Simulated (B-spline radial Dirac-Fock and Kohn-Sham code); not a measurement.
## Diagram lines of Ac⁵²⁺

System: the Ac⁵²⁺ ion, 1s2 2s2 2p6 3s2 3p6 3d10 4s2 4p6 4d1.

Model: ΔSCF Dirac-Fock with Breit, self-energy and vacuum polarisation, finite nucleus, configuration average. Program: a B-spline atomic structure program. A line energy is the difference of two single-hole energies; the list is a selection of electric-dipole transitions between resolved j subshells. Correlation and solid-state effects are left out.

```tsv
line	energy (eV)	wavelength (Å)
K-N3	106373.0	0.11656
K-N2	106121.7	0.11683
K-M3	102973.2	0.12040
K-M2	102205.6	0.12131
K-L3	90892.8	0.13641
K-L2	87675.7	0.14141
L1-N3	19462.0	0.63706
L1-N2	19210.8	0.64539
L2-N1	18286.4	0.67801
L1-M3	16062.2	0.77190
L2-M4	15820.5	0.78369
L1-M2	15294.6	0.81064
L3-N1	15069.3	0.82276
L2-M1	14193.8	0.87351
L3-M5	12760.7	0.97161
L3-M4	12603.5	0.98373
L3-M1	10976.8	1.1295
M1-N3	4503.4	2.7531
M1-N2	4252.2	2.9158
M2-N1	3756.5	3.3005
```

Values without a named source are computed, but for edge energies of neutral atoms, which are taken from tables.
